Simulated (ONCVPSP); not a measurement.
## Logarithmic derivatives: Cl (Z = 17), ONCV

ONCVPSP 4.0.1 input, shortened (lines: element, Z, core and valence counts, functional; n l f; lmax; l rc ep ncon nbas qcut; lloc lpopt rc5 dvloc0; l nproj debl; icmod fcfact rcfact), PBEsol, scalar-relativistic:

```
  Cl 17.00    3    2  -116133      upf
    1    0    2.00
    2    0    2.00
    2    1    6.00
    3    0    2.00
    3    1    5.00
    2
    0    1.25    0.00    4    8    6.70
    1    1.45    0.00    4    9    5.00
    2    1.25    0.02    4    9    9.10
    4    5    0.85    2.00
    0    2    3.00
    1    2    0.50
    2    2    0.90
    2    0.15    0.95
```

The phase is arctan(r·R′/R) of the radial function R(r), unwrapped; energies in Ha, scanned from -2 to 5 Ha. A pole is an energy at which the radial function vanishes at the test radius. The pseudo phase is shifted by a multiple of π to meet the all-electron one at the reference energy, and phase errors are pseudo minus all-electron; the curves can meet again beyond the range given. Levels narrower than the energy grid can be missing from the lists of poles.

```csv
channel,radius (bohr),reference energy (Ha),"poles, all-electron","poles, pseudo",unbroken range about the reference energy with phases within 0.05 rad,phase error 1 Ha above the reference energy (rad)
s,1.27,-0.76,3.89,"3.82, 4.82",below 4.5,-0.000
p,1.47,-0.31,2.42,2.40,below 4.8,-0.000
d,1.27,0.02,3.91,3.91,the whole range,+0.000
```

Note: no bound ghost flagged; GHOST(+) flagged for s at 125.5 eV.

Phases in the d channel:

| E (Ha) | all-electron | pseudo |
| --- | --- | --- |
| -1.98 | 0.975 | 0.975 |
| -1.62 | 0.897 | 0.897 |
| -1.26 | 0.790 | 0.790 |
| -0.90 | 0.642 | 0.642 |
| -0.54 | 0.431 | 0.431 |
| -0.18 | 0.141 | 0.141 |
| 0.18 | -0.213 | -0.213 |
| 0.54 | -0.558 | -0.558 |
| 0.90 | -0.834 | -0.834 |
| 1.26 | -1.032 | -1.032 |
| 1.62 | -1.174 | -1.174 |
| 1.98 | -1.278 | -1.278 |
| 2.34 | -1.357 | -1.357 |
| 2.70 | -1.419 | -1.419 |
| 3.06 | -1.472 | -1.472 |
| 3.42 | -1.516 | -1.517 |
| 3.78 | -1.557 | -1.557 |
| 4.14 | -1.594 | -1.595 |
| 4.50 | -1.631 | -1.631 |
| 4.86 | -1.667 | -1.668 |

Run time: the ONCVPSP run behind this needed 5.9 s of wall time on one thread (processor not recorded).
